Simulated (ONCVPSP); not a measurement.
# Cutoff test, thorium, ONCV

Th, optimised norm-conserving Vanderbilt (ONCV), made with ONCVPSP 4.0.1 (LDA (Perdew-Wang 92), scalar-relativistic). Core [Xe] 4f14 5d10, reference 6s2 6p6 6d1 (charge +3). Waves: 6s: rc 2.25 bohr, ncon 3, nbas 6, qcut 4.4 1/bohr, 3 projectors, debl 2.7 Ha; 6p: rc 3.15 bohr, ncon 4, nbas 8, qcut 5.4 1/bohr, 2 projectors, debl 2.5 Ha; 6d: rc 4.00 bohr, ncon 4, nbas 9, qcut 4.7 1/bohr, 2 projectors, debl 2.9 Ha; f scattering state at 0.44 Ha: rc 4.15 bohr, ncon 5, nbas 10, qcut 3 1/bohr, 2 projectors, debl 3.7 Ha. Local part: polynomial inside 2.00 bohr (lpopt 1, dvloc0 2 Ha). Core correction: none.

In the s channel the program set the typed energies aside and used -2.518, 0.050, 2.750 Ha. In the p channel the program set the typed energies aside and used -1.670, 0.050 Ha. In the d channel the program set the typed energies aside and used -0.848, 0.050 Ha. In the f channel the program set the typed energies aside and used -0.961, 0.050 Ha.

For each optimised wave give the share of its norm inside rc, the residual kinetic energy above qcut (Ha) and the cutoffs (Ha) for errors of 10, 1, 0.1 and 0.01 mHa per electron.

```csv
wave,norm inside rc,residual KE,10 mHa,1 mHa,0.1 mHa,0.01 mHa
6s,0.926,9.6e-05,5.8,7.9,9.9,28.8
s projector 2,0.070,2.3e-04,5.9,8.4,13.4,26.3
s projector 3,0.062,2.8e-03,8.6,11.3,25.2,32.2
6p,0.973,6.3e-09,3.3,4.3,7.3,9.8
p projector 2,0.184,3.8e-08,3.5,6.7,9.8,11.5
6d,0.934,8.2e-10,3.6,5.0,6.3,7.4
d projector 2,0.225,1.1e-09,3.6,4.9,6.1,7.1
f projector 1,0.997,2.7e-02,7.6,22.6,25.8,29.1
f projector 2,0.323,1.7e-01,19.7,29.1,31.8,37.3
```

The occupied waves need 7.9 Ha and 9.9 Ha for 1 and 0.1 mHa. The cutoffs count occupied waves only; projector 2 of the f channel, the hardest unoccupied one, needs 29 Ha at the loose tolerance. 1 of 4 tests not solved or not reliable.

Timing: the ONCVPSP run behind this took 8.7 s on one thread (processor not recorded).
